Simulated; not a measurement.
def2 core potentials replace the inner electrons of Sn.

Species: drum (HSn)5(cyclopentylSn)O6(HCO2)6 (charge 0, multiplicity 1).

Level of theory: PBE-D3(BJ)/def2-SVP. No frequencies were computed at this level.

Input:
```yaml
crystal:
  periodic: [false, false, false]
  atoms:
    - { symbol: Sn, position_ang: [1.2626, 0.06, 0.0952] }
    - { symbol: O, position_ang: [-0.1109, 1.6578, 0.0952] }
    - { symbol: Sn, position_ang: [-2.1814, 2.0484, 0.0952] }
    - { symbol: O, position_ang: [-2.8784, 0.06, 0.0952] }
    - { symbol: Sn, position_ang: [-2.1814, -1.9284, 0.0952] }
    - { symbol: O, position_ang: [-0.1109, -1.5378, 0.0952] }
    - { symbol: O, position_ang: [0.8116, 0.06, -2.0048] }
    - { symbol: Sn, position_ang: [0.1146, 2.0484, -2.0048] }
    - { symbol: O, position_ang: [-1.9559, 1.6578, -2.0048] }
    - { symbol: Sn, position_ang: [-3.3294, 0.06, -2.0048] }
    - { symbol: O, position_ang: [-1.9559, -1.5378, -2.0048] }
    - { symbol: Sn, position_ang: [0.1146, -1.9284, -2.0048] }
    - { symbol: O, position_ang: [2.9694, 1.4167, -0.1989] }
    - { symbol: O, position_ang: [2.1429, 2.8482, -1.7107] }
    - { symbol: C, position_ang: [3.0584, 2.4224, -0.9548] }
    - { symbol: H, position_ang: [3.9938, 2.9624, -0.9548] }
    - { symbol: O, position_ang: [-0.2069, 4.2048, -1.7107] }
    - { symbol: O, position_ang: [-1.8598, 4.2048, -0.1989] }
    - { symbol: C, position_ang: [-1.0334, 4.7848, -0.9548] }
    - { symbol: H, position_ang: [-1.0334, 5.8648, -0.9548] }
    - { symbol: O, position_ang: [-4.2096, 2.8482, -0.1989] }
    - { symbol: O, position_ang: [-5.0361, 1.4167, -1.7107] }
    - { symbol: C, position_ang: [-5.1252, 2.4224, -0.9548] }
    - { symbol: H, position_ang: [-6.0605, 2.9624, -0.9548] }
    - { symbol: O, position_ang: [-5.0361, -1.2966, -1.7107] }
    - { symbol: O, position_ang: [-4.2096, -2.7281, -0.1989] }
    - { symbol: C, position_ang: [-5.1252, -2.3024, -0.9548] }
    - { symbol: H, position_ang: [-6.0605, -2.8424, -0.9548] }
    - { symbol: O, position_ang: [-1.8598, -4.0848, -0.1989] }
    - { symbol: O, position_ang: [-0.2069, -4.0848, -1.7107] }
    - { symbol: C, position_ang: [-1.0334, -4.6648, -0.9548] }
    - { symbol: H, position_ang: [-1.0334, -5.7448, -0.9548] }
    - { symbol: O, position_ang: [2.1429, -2.7281, -1.7107] }
    - { symbol: O, position_ang: [2.9694, -1.2966, -0.1989] }
    - { symbol: C, position_ang: [3.0584, -2.3024, -0.9548] }
    - { symbol: H, position_ang: [3.9938, -2.8424, -0.9548] }
    - { symbol: H, position_ang: [-2.5322, 2.6561, 1.6546] }
    - { symbol: H, position_ang: [-2.5322, -2.5361, 1.6546] }
    - { symbol: H, position_ang: [0.4655, 2.6561, -3.5642] }
    - { symbol: H, position_ang: [-4.0311, 0.06, -3.5642] }
    - { symbol: H, position_ang: [0.4655, -2.5361, -3.5642] }
    - { symbol: C, position_ang: [2.1449, 0.06, 2.0558] }
    - { symbol: C, position_ang: [3.4011, 0.9209, 2.2266] }
    - { symbol: C, position_ang: [3.996, 0.4687, 3.5565] }
    - { symbol: C, position_ang: [3.4998, -0.9586, 3.7798] }
    - { symbol: C, position_ang: [2.6296, -1.2983, 2.5737] }
    - { symbol: H, position_ang: [1.3798, 0.4346, 2.75] }
    - { symbol: H, position_ang: [4.1233, 0.7344, 1.4209] }
    - { symbol: H, position_ang: [3.1789, 1.9936, 2.2269] }
    - { symbol: H, position_ang: [3.646, 1.1146, 4.37] }
    - { symbol: H, position_ang: [5.0893, 0.5229, 3.5425] }
    - { symbol: H, position_ang: [2.9088, -1.006, 4.7017] }
    - { symbol: H, position_ang: [4.3281, -1.6666, 3.8851] }
    - { symbol: H, position_ang: [1.8033, -1.9639, 2.8459] }
    - { symbol: H, position_ang: [3.2362, -1.8176, 1.8201] }
basis:
  gaussian: { orbitals: def2-svp }
hamiltonian:
  xc: pbe
  dispersion: d3bj
relax:
  max_steps: 150
  f_tol: 0.02
scf:
  lower_state_search: "off"
```

Output:

```
[...]
these checks for a lower state are left out or cut short: stability, starts, cluster_reference, orbital_swaps, neighbouring_geometries, increment
7218 factors; their error is unknown
mean field -83493.09556107 eV, -3068.3146682167 hartree, gradient 1.1e-6 eV, S^2 0.000000; 0 other end points of the search recorded, 0 dependent functions left out
reference -83493.09565586 eV, -3068.3146717001 hartree; 181, 181 occupied and 481, 481 virtual orbitals, 7218 factors
relax step  18: F+E_penalty+E_count = -83495.80012730 eV  Δ(F+E_penalty+E_count) = -8.607e-4 eV  max|allowed force component| = 3.643e-2 eV/Å  Δτ_max = 0.0537 Å  (24 SCF iters, accepted)
these checks for a lower state are left out or cut short: stability, starts, cluster_reference, orbital_swaps, neighbouring_geometries, increment
7218 factors; their error is unknown
mean field evaluation 160: about -83493.0951 eV, gradient 2.7e-3 eV
mean field -83493.09514866 eV, -3068.3146530607 hartree, gradient 1.1e-6 eV, S^2 0.000000; 0 other end points of the search recorded, 0 dependent functions left out
reference -83493.09524344 eV, -3068.3146565437 hartree; 181, 181 occupied and 481, 481 virtual orbitals, 7218 factors
relax step  19: F+E_penalty+E_count = -83495.79948538 eV  Δ(F+E_penalty+E_count) = +6.419e-4 eV  max|allowed force component| = 1.746e-1 eV/Å  Δτ_max = 0.0971 Å  (23 SCF iters, rejected (line search))
these checks for a lower state are left out or cut short: stability, starts, cluster_reference, orbital_swaps, neighbouring_geometries, increment
7218 factors; their error is unknown
mean field -83493.09669593 eV, -3068.3147099219 hartree, gradient 1.1e-6 eV, S^2 0.000000; 0 other end points of the search recorded, 0 dependent functions left out
reference -83493.09679073 eV, -3068.3147134057 hartree; 181, 181 occupied and 481, 481 virtual orbitals, 7218 factors
relax step  20: F+E_penalty+E_count = -83495.80107547 eV  Δ(F+E_penalty+E_count) = -9.482e-4 eV  max|allowed force component| = 3.592e-2 eV/Å  Δτ_max = 0.0474 Å  (24 SCF iters, accepted)
these checks for a lower state are left out or cut short: stability, starts, cluster_reference, orbital_swaps, neighbouring_geometries, increment
7218 factors; their error is unknown
mean field -83493.09536283 eV, -3068.3146609314 hartree, gradient 1.1e-6 eV, S^2 0.000000; 0 other end points of the search recorded, 0 dependent functions left out
reference -83493.09545763 eV, -3068.3146644150 hartree; 181, 181 occupied and 481, 481 virtual orbitals, 7218 factors
relax step  21: F+E_penalty+E_count = -83495.79978364 eV  Δ(F+E_penalty+E_count) = +1.292e-3 eV  max|allowed force component| = 1.660e-1 eV/Å  Δτ_max = 0.0496 Å  (24 SCF iters, rejected (line search))
these checks for a lower state are left out or cut short: stability, starts, cluster_reference, orbital_swaps, neighbouring_geometries, increment
7218 factors; their error is unknown
mean field -83493.09722052 eV, -3068.3147292001 hartree, gradient 1.1e-6 eV, S^2 0.000000; 0 other end points of the search recorded, 0 dependent functions left out
reference -83493.09731531 eV, -3068.3147326837 hartree; 181, 181 occupied and 481, 481 virtual orbitals, 7218 factors
relax step  22: F+E_penalty+E_count = -83495.80164231 eV  Δ(F+E_penalty+E_count) = -5.668e-4 eV  max|allowed force component| = 1.408e-2 eV/Å  Δτ_max = 0.0239 Å  (25 SCF iters, accepted)
these checks for a lower state are left out or cut short: stability, starts, cluster_reference, orbital_swaps, neighbouring_geometries, increment
7218 factors; their error is unknown
mean field -83493.09754188 eV, -3068.3147410100 hartree, gradient 1.1e-6 eV, S^2 0.000000; 0 other end points of the search recorded, 0 dependent functions left out
reference -83493.09763667 eV, -3068.3147444934 hartree; 181, 181 occupied and 481, 481 virtual orbitals, 7218 factors
relax step  23: F+E_penalty+E_count = -83495.80204874 eV  Δ(F+E_penalty+E_count) = -4.064e-4 eV  max|allowed force component| = 1.723e-2 eV/Å  Δτ_max = 0.0242 Å  (25 SCF iters, accepted)
these checks for a lower state are left out or cut short: stability, starts, cluster_reference, orbital_swaps, neighbouring_geometries, increment
7218 factors; their error is unknown
mean field evaluation 192: about -83493.3378 eV, gradient 5.3e-3 eV
mean field -83493.09801141 eV, -3068.3147582647 hartree, gradient 1.1e-6 eV, S^2 0.000000; 0 other end points of the search recorded, 0 dependent functions left out
reference -83493.09810618 eV, -3068.3147617474 hartree; 181, 181 occupied and 481, 481 virtual orbitals, 7218 factors
relax step  24: F+E_penalty+E_count = -83495.80260635 eV  Δ(F+E_penalty+E_count) = -5.576e-4 eV  max|allowed force component| = 2.912e-2 eV/Å  Δτ_max = 0.0374 Å  (24 SCF iters, accepted)
these checks for a lower state are left out or cut short: stability, starts, cluster_reference, orbital_swaps, neighbouring_geometries, increment
7218 factors; their error is unknown
mean field -83493.09862068 eV, -3068.3147806552 hartree, gradient 1.1e-6 eV, S^2 0.000000; 0 other end points of the search recorded, 0 dependent functions left out
reference -83493.09871541 eV, -3068.3147841364 hartree; 181, 181 occupied and 481, 481 virtual orbitals, 7218 factors
relax step  25: F+E_penalty+E_count = -83495.80332352 eV  Δ(F+E_penalty+E_count) = -7.172e-4 eV  max|allowed force component| = 5.364e-2 eV/Å  Δτ_max = 0.0549 Å  (23 SCF iters, accepted)
these checks for a lower state are left out or cut short: stability, starts, cluster_reference, orbital_swaps, neighbouring_geometries, increment
7218 factors; their error is unknown
mean field -83493.09898223 eV, -3068.3147939417 hartree, gradient 1.1e-6 eV, S^2 0.000000; 0 other end points of the search recorded, 0 dependent functions left out
reference -83493.09907684 eV, -3068.3147974188 hartree; 181, 181 occupied and 481, 481 virtual orbitals, 7218 factors
relax step  26: F+E_penalty+E_count = -83495.80383436 eV  Δ(F+E_penalty+E_count) = -5.108e-4 eV  max|allowed force component| = 1.140e-1 eV/Å  Δτ_max = 0.0824 Å  (23 SCF iters, accepted)
these checks for a lower state are left out or cut short: stability, starts, cluster_reference, orbital_swaps, neighbouring_geometries, increment
7218 factors; their error is unknown
mean field -83493.09911021 eV, -3068.3147986449 hartree, gradient 1.1e-6 eV, S^2 0.000000; 0 other end points of the search recorded, 0 dependent functions left out
reference -83493.09920480 eV, -3068.3148021210 hartree; 181, 181 occupied and 481, 481 virtual orbitals, 7218 factors
relax step  27: F+E_penalty+E_count = -83495.80393527 eV  Δ(F+E_penalty+E_count) = -1.009e-4 eV  max|allowed force component| = 9.903e-2 eV/Å  Δτ_max = 0.0161 Å  (25 SCF iters, accepted)
these checks for a lower state are left out or cut short: stability, starts, cluster_reference, orbital_swaps, neighbouring_geometries, increment
7218 factors; their error is unknown
mean field evaluation 224: about -83493.1000 eV, gradient 1.0e-6 eV
mean field -83493.10002409 eV, -3068.3148322293 hartree, gradient 1.1e-6 eV, S^2 0.000000; 0 other end points of the search recorded, 0 dependent functions left out
reference -83493.10011861 eV, -3068.3148357030 hartree; 181, 181 occupied and 481, 481 virtual orbitals, 7218 factors
relax step  28: F+E_penalty+E_count = -83495.80545773 eV  Δ(F+E_penalty+E_count) = -1.522e-3 eV  max|allowed force component| = 7.695e-3 eV/Å  Δτ_max = 0.0296 Å  (25 SCF iters, accepted)
these checks for a lower state are left out or cut short: stability, starts, cluster_reference, orbital_swaps, neighbouring_geometries, increment
7218 factors; their error is unknown
mean field -83493.10057040 eV, -3068.3148523058 hartree, gradient 1.1e-6 eV, S^2 0.000000; 0 other end points of the search recorded, 0 dependent functions left out
reference -83493.10066478 eV, -3068.3148557746 hartree; 181, 181 occupied and 481, 481 virtual orbitals, 7218 factors
relax step  29: F+E_penalty+E_count = -83495.80624208 eV  Δ(F+E_penalty+E_count) = -7.844e-4 eV  max|allowed force component| = 1.538e-2 eV/Å  Δτ_max = 0.0626 Å  (23 SCF iters, accepted)
Total energy: -83495.80633647 eV, -3068.4142873751 hartree
Atom 0 at     1.494413     0.199270    -0.059477 Å, force     0.004991     0.002730    -0.001864 eV/Å
Atom 1 at     0.145929     1.855671    -0.219485 Å, force    -0.004366     0.004405     0.000863 eV/Å
Atom 2 at    -1.914959     2.036106     0.263573 Å, force     0.003988    -0.002139    -0.003510 eV/Å
Atom 3 at    -2.692866     0.056169     0.129170 Å, force    -0.000552     0.001534     0.001069 eV/Å
Atom 4 at    -1.788296    -1.864003     0.317378 Å, force     0.000231     0.001454    -0.003605 eV/Å
Atom 5 at     0.251855    -1.550223    -0.170599 Å, force    -0.002126    -0.004607    -0.003893 eV/Å
Atom 6 at     0.969934     0.146645    -2.134015 Å, force     0.001697    -0.000565     0.000354 eV/Å
Atom 7 at     0.057680     2.060583    -2.342162 Å, force    -0.000687     0.000325     0.005668 eV/Å
Atom 8 at    -1.993651     1.740062    -1.853881 Å, force    -0.001793     0.000212    -0.002686 eV/Å
Atom 9 at    -3.228243     0.009809    -1.944125 Å, force     0.003940    -0.000879     0.003710 eV/Å
Atom 10 at    -1.883347    -1.633018    -1.809898 Å, force    -0.000391    -0.001156    -0.000393 eV/Å
Atom 11 at     0.188967    -1.828601    -2.281119 Å, force    -0.002025    -0.000991     0.002470 eV/Å
Atom 12 at     3.094787     1.649906    -0.633118 Å, force    -0.001264     0.005146    -0.001107 eV/Å
Atom 13 at     2.107693     2.886117    -2.282846 Å, force    -0.002582     0.002707     0.000075 eV/Å
Atom 14 at     3.062084     2.549512    -1.520883 Å, force     0.005033    -0.011502    -0.000949 eV/Å
Atom 15 at     4.009631     3.132548    -1.655951 Å, force    -0.001361     0.003385     0.001743 eV/Å
Atom 16 at    -0.370496     4.211330    -2.022878 Å, force     0.002563     0.000401     0.001533 eV/Å
Atom 17 at    -1.656431     4.199144    -0.131938 Å, force     0.004976     0.002328    -0.000527 eV/Å
Atom 18 at    -1.032230     4.748122    -1.087207 Å, force    -0.010354    -0.002268    -0.003527 eV/Å
Atom 19 at    -1.073361     5.867557    -1.107423 Å, force     0.001787    -0.000281     0.001691 eV/Å
Atom 20 at    -4.021244     2.706867     0.175529 Å, force     0.001937     0.002308    -0.001989 eV/Å
Atom 21 at    -4.907067     1.369652    -1.453018 Å, force    -0.000058     0.003584    -0.001474 eV/Å
Atom 22 at    -4.941758     2.293702    -0.589290 Å, force    -0.003783    -0.009536     0.007661 eV/Å
Atom 23 at    -5.925479     2.819390    -0.484794 Å, force     0.000905     0.002475    -0.003733 eV/Å
Atom 24 at    -4.817209    -1.440265    -1.418577 Å, force    -0.000135    -0.003490    -0.000865 eV/Å
Atom 25 at    -3.846859    -2.674954     0.242188 Å, force     0.002289    -0.002904    -0.000265 eV/Å
Atom 26 at    -4.791679    -2.343087    -0.532043 Å, force    -0.002716     0.008706     0.004270 eV/Å
Atom 27 at    -5.738614    -2.930077    -0.414895 Å, force     0.000767    -0.002104    -0.002554 eV/Å
Atom 28 at    -1.385388    -4.015671    -0.015255 Å, force     0.005271    -0.001190     0.001602 eV/Å
Atom 29 at    -0.096090    -3.994818    -1.903242 Å, force     0.004521    -0.000776     0.002265 eV/Å
Atom 30 at    -0.724680    -4.548624    -0.954975 Å, force    -0.013518     0.002384    -0.006214 eV/Å
Atom 31 at    -0.694948    -5.668581    -0.946190 Å, force     0.004687     0.000327     0.002979 eV/Å
Atom 32 at     2.290887    -2.517092    -2.174457 Å, force     0.001350    -0.001765     0.002985 eV/Å
Atom 33 at     3.175617    -1.200198    -0.529846 Å, force    -0.000965    -0.000763     0.000916 eV/Å
Atom 34 at     3.208087    -2.121192    -1.396094 Å, force     0.000066     0.005528    -0.008265 eV/Å
Atom 35 at     4.184134    -2.663764    -1.492002 Å, force    -0.000073    -0.000362     0.003144 eV/Å
Atom 36 at    -1.831264     2.239037     1.968964 Å, force    -0.000491     0.000355     0.000073 eV/Å
Atom 37 at    -1.707791    -2.021747     2.027414 Å, force    -0.000682     0.000490    -0.000313 eV/Å
Atom 38 at    -0.038940     2.201688    -4.051575 Å, force    -0.000130    -0.000225    -0.000026 eV/Å
Atom 39 at    -3.634641    -0.023370    -3.613092 Å, force     0.000374    -0.000487     0.000082 eV/Å
Atom 40 at     0.119388    -2.032742    -3.985146 Å, force    -0.000587    -0.000133    -0.000208 eV/Å
Atom 41 at     1.966896     0.217360     2.053296 Å, force     0.003496     0.002187     0.004250 eV/Å
Atom 42 at     3.420115     0.597430     2.370727 Å, force    -0.000963    -0.008439    -0.001025 eV/Å
Atom 43 at     3.536013     0.203478     3.855588 Å, force    -0.005868    -0.006241    -0.010208 eV/Å
Atom 44 at     2.686014    -1.088051     4.000197 Å, force     0.002032    -0.001021     0.003364 eV/Å
Atom 45 at     1.780645    -1.152303     2.733049 Å, force     0.001394     0.004619    -0.006196 eV/Å
Atom 46 at     1.271430     0.974553     2.477345 Å, force     0.009919    -0.007814    -0.004126 eV/Å
Atom 47 at     4.111530    -0.013920     1.751971 Å, force    -0.009805     0.011529     0.007375 eV/Å
Atom 48 at     3.650967     1.661487     2.168475 Å, force    -0.002979    -0.015379     0.002013 eV/Å
Atom 49 at     3.107373     1.013461     4.482209 Å, force     0.000827     0.001093     0.000975 eV/Å
Atom 50 at     4.586954     0.067376     4.180440 Å, force     0.001329     0.000317     0.001749 eV/Å
Atom 51 at     2.084190    -1.069013     4.930462 Å, force     0.001959    -0.002583    -0.002330 eV/Å
Atom 52 at     3.329264    -1.988933     4.060788 Å, force    -0.003544     0.005979    -0.000794 eV/Å
Atom 53 at     0.718912    -1.369085     2.964617 Å, force     0.008019     0.006283     0.002169 eV/Å
Atom 54 at     2.125139    -1.961602     2.057417 Å, force    -0.006550     0.006811     0.005597 eV/Å
Dipole moment:     0.201675    -0.009395     0.275217 e Å
Checks for a lower state left out: stability, starts, cluster_reference, orbital_swaps, neighbouring_geometries, increment
```

Cost: about 30 core-minutes (a rough figure).
